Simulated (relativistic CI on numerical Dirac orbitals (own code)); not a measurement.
## Level scheme of Rf L

Method of calculation: Dirac-Coulomb-Breit CI, KLI orbitals optimised for each configuration, model QED (radiative potential, 1s self-energy scaled to tabulated hydrogen-like ionisation energies), unscaled Slater integrals (own radial code, finite nucleus).

Configuration list (outside the closed core [Ar] 3d10): 4s2 4p6 4d10 4f9, 4s2 4p6 4d9 4f10, 4s2 4p6 4d8 4f11, 4s2 4p6 4d10 4f8 5s, 4s2 4p5 4d10 4f10, 4s2 4p6 4d10 4f7 5s2, 4s2 4p6 4d10 4f8 5p, 4s2 4p6 4d10 4f8 5d, 4s 4p6 4d10 4f10, 4p6 4d10 4f11, 4s 4p5 4d10 4f11, 4p6 4d10 4f9 5s2. Levels of other configurations are missing.

The lowest level is 4s2 4p6 4d10 4f9 4I°_15/2, with 39 % of that term; Hund's rules for 4s2 4p6 4d10 4f9 give 6H° with J = 15/2, of which the calculation keeps J, while another term leads.

```tsv
No.	Configuration	Term	J	E (cm⁻¹)	%	Lifetime (s)
1	4s2 4p6 4d10 4f9	4I°	15/2	0	39	
2	4s2 4p6 4d10 4f9	4F°	9/2	36212	35	
3	4s2 4p6 4d10 4f9	4G°	11/2	51309	40	4.96e+00
4	4s2 4p6 4d10 4f9	2P°	3/2	67270	28	
5	4s2 4p6 4d10 4f9	2D°	5/2	115274	29	4.23e-02
6	4s2 4p6 4d10 4f9	2F°	7/2	135119	31	1.43e-01
7	4s2 4p6 4d10 4f9	6H°	13/2	187069	54	4.33e-06
8	4s2 4p6 4d10 4f9	6H°	15/2	199245	40	5.19e-06
9	4s2 4p6 4d10 4f9	6F°	11/2	213293	40	1.02e-05
10	4s2 4p6 4d10 4f9	4F°	7/2	218587	34	4.45e-06
11	4s2 4p6 4d10 4f9	6F°	9/2	222646	26	4.73e-06
12	4s2 4p6 4d10 4f9	4K°	17/2	233298	47	2.22e-05
13	4s2 4p6 4d10 4f9	4D°	1/2	238964	53	5.16e-06
14	4s2 4p6 4d10 4f9	4M°	21/2	241002	54	
15	4s2 4p6 4d10 4f9	4L°	19/2	243084	49	1.09e-01
16	4s2 4p6 4d10 4f9	4D°	5/2	245169	42	7.77e-06
17	4s2 4p6 4d10 4f9	4H°	13/2	264626	33	1.53e-05
18	4s2 4p6 4d10 4f9	2I°	11/2	268740	25	6.88e-06
19	4s2 4p6 4d10 4f9	2H°	9/2	271015	26	6.27e-06
20	4s2 4p6 4d10 4f9	4G°	5/2	275590	26	6.06e-06
21	4s2 4p6 4d10 4f9	4P°	3/2	281657	32	6.08e-06
22	4s2 4p6 4d10 4f9	2K°	15/2	285837	42	3.46e-04
23	4s2 4p6 4d10 4f9	2F°	7/2	291786	27	2.26e-05
24	4s2 4p6 4d10 4f9	2H°	9/2	292839	37	6.86e-05
25	4s2 4p6 4d10 4f9	2D°	3/2	300124	37	4.33e-05
26	4s2 4p6 4d10 4f9	2F°	5/2	301931	33	4.63e-05
27	4s2 4p6 4d10 4f9	4G°	7/2	306636	29	1.04e-05
28	4s2 4p6 4d10 4f9	2H°	11/2	311928	33	3.47e-05
29	4s2 4p6 4d10 4f9	2I°	13/2	320120	42	1.70e-05
30	4s2 4p6 4d10 4f9	2L°	17/2	347265	44	2.64e-04
```

Energies count from the lowest computed level; ° marks odd parity; lifetimes are radiative, by E1, M1, E2, M2 decay to levels of this space only; some are left blank where a channel outside the calculation adds to the decay or the decay crosses a small, uncertain gap.

The mean weight of the leading LS term, summed over parents, in these 30 levels is 37 %, and that of the leading jj configuration (from the same eigenvectors) 94 %, so jj coupling describes them better and the LS labels are nominal.

At this charge energies of transitions that change n are usually good to better than 1 %, and those within a shell (Δn = 0) to a few per cent.

LS names give the leading component of a level, which can be under half, so a name can repeat, a term be missing and a line seem to break the LS rules.

Time and hardware: the run behind this took 15 s on one thread (processor not recorded).
